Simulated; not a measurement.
Ideal-gas functions of `[F][Al]1[BH][CH2]1` at 298.15 K and 1 bar, from a frequency run at PBE0-D4/def2-TZVP.

Molar mass 71.83 g/mol, point group Cs (symmetry number 1), electronic degeneracy 1, moments of inertia 25.314, 130.691, 156.005 u Å². Harmonic wavenumbers (cm⁻¹, unscaled): 167, 175, 239, 253, 581, 738, 805, 844, 888, 976, 1256, 1541, 2737, 2982, 3108.

Use S(trans) = R[1.5 ln M + 2.5 ln T − 1.1517]; rotational temperatures θ = 24.2544 K / I; S(rot) = R[ln(√π/σ · √(T³/θAθBθC)) + 1.5]; for each mode x = 1.438777 ν̃/T, S = R[x/(eˣ − 1) − ln(1 − e⁻ˣ)] and H = RT x/(eˣ − 1); 1 cm⁻¹ = 0.0119627 kJ/mol; R = 8.31446 J/(mol·K).

Task: By hand: the entropy, in J/(mol·K).

Result: Translation 162.2. Rotation: θ = 0.9581, 0.1856, 0.1555 K, giving 103.2. Vibration, mode by mode: 10.33, 9.96, 7.57, 7.15, 2.02, 1.11, 0.85, 0.73, 0.61, 0.43, 0.14, 0.04, 0.00, 0.00, 0.00, in all 41.0. Electronic 0.0. Sum 306.4 J/(mol·K).

Task: By hand: H − E and G − E in kJ/mol, counted from the electronic energy.

Result: Zero-point energy ½ × 17290 × 0.0119627 = 103.4; thermal vibration 7.2; translation, rotation and pV give 4 RT = 9.9. H − E = 120.5 kJ/mol, and G − E = 120.5 − 298.15 × 306.4/1000 = 29.1 kJ/mol.

Vibration gives 13 % of the entropy.

Wall-clock times of runs on this molecule (7 atoms): PBE0-D4/def2-TZVP relaxation, 28 s; PBE0-D4/def2-TZVP vibrational analysis, 70 s. They ran on 2 threads of Arm Neoverse V1. The hosts were shared with other jobs. The program was a development build.
